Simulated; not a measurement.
Program: an electronic-structure code.

input.yaml

```yaml
crystal:
  periodic: [false, false, false]
  atoms:
    - { symbol: S, position_ang: [-1.527464, 1.277061, -0.953523] }
    - { symbol: P, position_ang: [0.579792, 0.79031, -0.756301] }
    - { symbol: "N", position_ang: [0.80311, 0.141543, 0.855355] }
    - { symbol: Si, position_ang: [0.370132, -1.285771, 0.008589] }
    - { symbol: H, position_ang: [-1.324573, 2.613184, -0.96524] }
    - { symbol: H, position_ang: [0.772668, 0.598056, 1.759644] }
    - { symbol: H, position_ang: [1.411666, -2.330054, -0.174302] }
    - { symbol: H, position_ang: [-0.99303, -1.861529, 0.169978] }
magnetization:
  spin_polarized: true
basis:
  gaussian: { orbitals: def2-SVP }
hamiltonian:
  xc: pbe0
neb:
  order_check: false
  images: 0
  f_tol: 0.05
  max_iterations: 6
  final_atoms:
    - { symbol: S, position_ang: [-1.42963581, 1.3695086, -0.9820524] }
    - { symbol: P, position_ang: [0.44751032, 0.38122495, -0.90438129] }
    - { symbol: "N", position_ang: [0.3209214, -0.31060708, 0.82485542] }
    - { symbol: Si, position_ang: [-0.27151295, -1.75049512, -0.38856066] }
    - { symbol: H, position_ang: [-0.9652941, 2.62878327, -0.78931534] }
    - { symbol: H, position_ang: [-0.40387857, 0.14636366, 1.37941123] }
    - { symbol: H, position_ang: [1.19471067, -2.17301415, -0.53786934] }
    - { symbol: H, position_ang: [1.19948005, -0.34896412, 1.34211238] }
  initial_path:
    images:
      - { positions_ang: [[-1.527464, 1.277061, -0.953523], [0.579792, 0.79031, -0.756301], [0.80311, 0.141543, 0.855355], [0.370132, -1.285771, 0.008589], [-1.324573, 2.613184, -0.96524], [0.772668, 0.598056, 1.759644], [1.411666, -2.330054, -0.174302], [-0.99303, -1.861529, 0.169978]] }
      - { positions_ang: [[-1.46118788, 1.28268656, -0.78712129], [0.60651515, 0.7975963, -0.70796024], [0.75665751, 0.0533026, 0.8011006], [0.39420771, -1.40258355, 0.09138552], [-1.33299339, 2.53126424, -1.08987224], [0.5347291, 0.47379977, 1.64947887], [1.41897229, -2.29891818, -0.32211988], [-0.82459948, -1.49434775, 0.30930866]] }
      - { positions_ang: [[-1.39491176, 1.28831212, -0.62071959], [0.6332383, 0.8048826, -0.65961947], [0.71020501, -0.03493779, 0.7468462], [0.41828341, -1.51939609, 0.17418205], [-1.34141379, 2.44934448, -1.21450448], [0.2967902, 0.34954353, 1.53931373], [1.42627859, -2.26778235, -0.46993776], [-0.65616897, -1.1271665, 0.44863932]] }
      - { positions_ang: [[-1.32863564, 1.29393768, -0.45431788], [0.65996145, 0.8121689, -0.61127871], [0.66375252, -0.12317819, 0.69259179], [0.44235912, -1.63620864, 0.25697857], [-1.34983418, 2.36742472, -1.33913672], [0.0588513, 0.2252873, 1.4291486], [1.43358488, -2.23664653, -0.61775564], [-0.48773845, -0.75998525, 0.58796999]] }
      - { positions_ang: [[-1.36230237, 1.31912798, -0.63022939], [0.58914441, 0.66852092, -0.70897957], [0.54947548, -0.18565448, 0.73667967], [0.20440176, -1.67430413, 0.04179883], [-1.22165416, 2.45454423, -1.15586293], [-0.09539199, 0.19897942, 1.41256948], [1.35396014, -2.21543574, -0.59112687], [0.07466772, -0.62297821, 0.83935078]] }
      - { positions_ang: [[-1.39596909, 1.34431829, -0.8061409], [0.51832736, 0.52487294, -0.80668043], [0.43519844, -0.24813078, 0.78076755], [-0.03355559, -1.71239963, -0.17338091], [-1.09347413, 2.54166375, -0.97258914], [-0.24963528, 0.17267154, 1.39599036], [1.27433541, -2.19422494, -0.56449811], [0.63707388, -0.48597117, 1.09073158]] }
      - { positions_ang: [[-1.42963581, 1.3695086, -0.9820524], [0.44751032, 0.38122495, -0.90438129], [0.3209214, -0.31060708, 0.82485542], [-0.27151295, -1.75049512, -0.38856066], [-0.9652941, 2.62878327, -0.78931534], [-0.40387857, 0.14636366, 1.37941123], [1.19471067, -2.17301415, -0.53786934], [1.19948005, -0.34896412, 1.34211238]] }
```

Run as:

```bash
$ dft run input.yaml --threads 2 --pin off --max-ram 3072MiB --backend cpu --events-out ev --progress --plain --runs-dir out
```

Q: What does the program answer?

A: The input was rejected before any iteration.

```
Error: 2 input errors — fix all and re-run
  1. invalid value for `neb.images`: must be ≥ 1; got 0
  2. invalid value for `neb.initial_path`: its number of entries is 7 where neb.images is 0 — a listed band holds both endpoints and every movable image in path order, neb.images + 2 = 2 entries, and is never re-spaced: set neb.images to 5, or list 2 entries
```

The PBE0/def2-SVP path search behind this (8 atoms in its input) lasted 0.03 s of wall time on 2 threads of Arm Neoverse V1. The host was shared, so the time is rough. The program was a development build.
